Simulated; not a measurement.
F₄V, charge +1, singlet, at a GFN2-xTB geometry (such geometries of metal compounds can be far from the true shape) (the multiplicity is a formal guess). Base run: HF/STO-3G.

The program was given this input:
Input:
```yaml
crystal:
  periodic: [false, false, false]
  atoms:
    - {symbol: V, position_ang: [-0.00000000, -0.00000000, -0.00000000]}
    - {symbol: F, position_ang: [1.05787016, 0.73619422, -0.92212232]}
    - {symbol: F, position_ang: [0.75522470, -0.97142821, 0.99867095]}
    - {symbol: F, position_ang: [-0.99429019, -0.84029363, -0.90370040]}
    - {symbol: F, position_ang: [-0.81880467, 1.07552761, 0.82715177]}
basis:
  gaussian:
    orbitals: STO-3G
hamiltonian:
  xc: hf
total_charge: 1
```

The base run was repeated with changes; each row names its change, and settings that it needs were set with it.

| change | ΔE vs base (kcal/mol) | <S^2> |
|---|---|---|
| base | 0.000 | 0.000 |
| charge = 3; multiplicity = 1 | 1214.5 | 0.000 |
| charge = 0; multiplicity = 2 | -93.2 | 0.753 |
| charge = 1; multiplicity = 3 | … | … |
| charge = 2; multiplicity = 4 | 530.9 | 3.757 |
| reference = unrestricted | 0.000 | 0.000 |
| charge = 1; multiplicity = 5 | 273.9 | 6.005 |
| charge = 2; multiplicity = 4; reference = restricted open-shell | … | 3.750 |
| charge = 2; multiplicity = 2 | … | … |
| charge = 2; multiplicity = 2; reference = restricted open-shell | 441.7 | 0.750 |
| charge = 0; multiplicity = 2; reference = restricted open-shell | -92.8 | 0.750 |

Task: Complete the blanks.

Result: 
- charge = 1; multiplicity = 3, ΔE vs base (kcal/mol): 136.0
- charge = 1; multiplicity = 3, <S^2>: 2.005
- charge = 2; multiplicity = 4; reference = restricted open-shell, ΔE vs base (kcal/mol): 532.1
- charge = 2; multiplicity = 2, ΔE vs base (kcal/mol): 436.1
- charge = 2; multiplicity = 2, <S^2>: 1.093

All states are at the same geometry, so the differences are vertical. Another spin state of an ion may lie lower. Anions depend strongly on diffuse functions, and one that lies above the neutral species isn't bound at this level. A row whose <S^2> is well above S(S+1) is a mixture of spin states.
